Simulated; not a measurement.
Problem. Coulomb parameter of the 4f shell of the dysprosium ion Dy+ in the model configuration [Xe] 4f9 6s1 6p1, as a second difference U = [E(n + 0.5) + E(n - 0.5) - 2 E(n)] / (0.5)^2 with all orbitals relaxed. "Bare": the charge of the atom changes with n. "Screened": the 6p shell takes up the change at fixed total charge, which measures U(4f,4f) + U(6p,6p) - 2 U(4f,6p). All-electron calculation, Dirac Kohn-Sham, PBE, spin-unpolarised, spherical densities, point nucleus; open shells are shared between the two j in proportion to 2j + 1. Program: a radial shooting solver on a logarithmic mesh with Libxc functionals. Estimate both.

Solution. U(bare) = 16.562 eV, U(screened by 6p) = 8.953 eV, against the Slater integral F0(4f,4f) = 31.144 eV with frozen orbitals.

Timing: 5 timed runs behind this took 0.15 to 0.17 s of wall time each (median 0.15 s), on one thread (processor not recorded).
